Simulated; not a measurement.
Tc(SMe)(CO)5 (C6H3O5STc). Total charge 0; singlet. Geometry r2SCAN-D4/def2-SVP, basis def2-TZVP.

```json
{"run": "A", "HOMO (eV)": "-4.94", "LUMO (eV)": "-3.01"}
{"run": "B", "HOMO (eV)": "-5.15", "LUMO (eV)": "-2.91"}
{"run": "C", "HOMO (eV)": "-6.95", "LUMO (eV)": "-1.13"}
{"run": "D", "HOMO (eV)": "-5.79", "LUMO (eV)": "-2.36"}
{"run": "E", "HOMO (eV)": "-6.00", "LUMO (eV)": "-2.13"}
```

In the def2 sets Tc takes a core potential; there is no spin–orbit coupling. B3LYP takes the VWN-RPA correlation.

Task: The runs used B3LYP, BHLYP, PBE, PBE0, r2SCAN. Estimate which is which.

Result: A PBE (0 % exact exchange); B r2SCAN (0 % exact exchange); C BHLYP (50 % exact exchange); D B3LYP (20 % exact exchange); E PBE0 (25 % exact exchange). Exact exchange lowers occupied and raises empty levels; among semilocal functionals meta-GGAs tend to open the gap a little, and such runs are hard to tell apart. The gap grows from 1.93 eV (PBE) to 5.82 eV (BHLYP).

Time and hardware: 5 timed runs behind this (inputs of 16 atoms) took 7 to 23 s of wall time each (median 16 s), on 6 threads of Intel Xeon at 2.7 GHz. Of these: r2SCAN-D4/def2-TZVP single point, 12 s. The hosts were shared with other jobs. The program was a development build.
